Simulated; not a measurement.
The numbers below are computed, except where a source is named.
The tungsten ion W57+, 17 electrons, occupied as [Ne] 3s2 3p5. Code: a radial shooting solver on a logarithmic mesh with Libxc functionals. Model: scalar-relativistic Kohn-Sham, PBE, spin-polarised, spherical densities, finite nucleus; open shells are filled with parallel spins first (spin-orbit coupling, left out, can overturn this in heavy ions); Fermi nuclear charge, rms radius 5.3658 fm.

Local quantities along the radius. ELF = 1/(1 + alpha^2) is the electron localisation function; alpha = (tau - tau_W)/tau_unif compares the Pauli kinetic energy density with that of the uniform gas (summed over spins); -r V(r) is the screened charge that the Kohn-Sham potential of spin up presents (atomic units); s = |grad rho|/(2 (3 pi^2)^(1/3) rho^(4/3)) is the reduced gradient. tau is taken from the large components.

r (bohr),ELF,alpha,-r V(r),s
0.0008425,1.000,0.02208,73.81,0.9660
0.001046,0.999,0.02281,73.74,0.8622
0.001298,0.999,0.02393,73.66,0.7788
0.001611,0.999,0.02557,73.56,0.7128
0.001999,0.999,0.02791,73.44,0.6621
0.002481,0.999,0.03126,73.29,0.6248
0.003079,0.999,0.03609,73.10,0.5997
0.003821,0.998,0.04321,72.88,0.5858
0.004743,0.997,0.05399,72.60,0.5828
0.005886,0.995,0.07100,72.27,0.5909
0.007247,0.991,0.09779,71.88,0.6095
0.008995,0.979,0.1459,71.41,0.6398
0.01116,0.948,0.2342,70.85,0.6794
0.01385,0.861,0.4017,70.21,0.7190
0.0172,0.667,0.7066,69.46,0.7327
0.02134,0.433,1.143,68.61,0.6715
0.02649,0.332,1.418,67.66,0.5112
0.03287,0.411,1.196,66.64,0.3481
0.0408,0.620,0.7833,65.57,0.3039
0.05063,0.783,0.5257,64.44,0.3773
0.06284,0.826,0.4593,63.28,0.5293
0.07799,0.693,0.6649,62.14,0.7356
0.0968,0.277,1.615,61.04,0.8348
0.1201,0.167,2.232,60.02,0.4645
0.1491,0.541,0.9218,59.35,0.2833
0.1851,0.854,0.4139,58.71,0.5277
0.2297,0.877,0.3740,58.13,0.9979
0.285,0.744,0.5868,57.70,1.927
0.3538,0.316,1.471,57.56,4.225
0.4391,0.026,6.116,57.36,11.37
0.5449,0.000,46.37,57.14,40.13

On this mesh the ELF has minima near r = 0.026, 0.12 bohr, which separate the shells, and maxima near 0.063 (0.83), 0.21 (0.88).

Cost: the calculation behind this took 0.17 s (wall time) on one thread (processor not recorded).
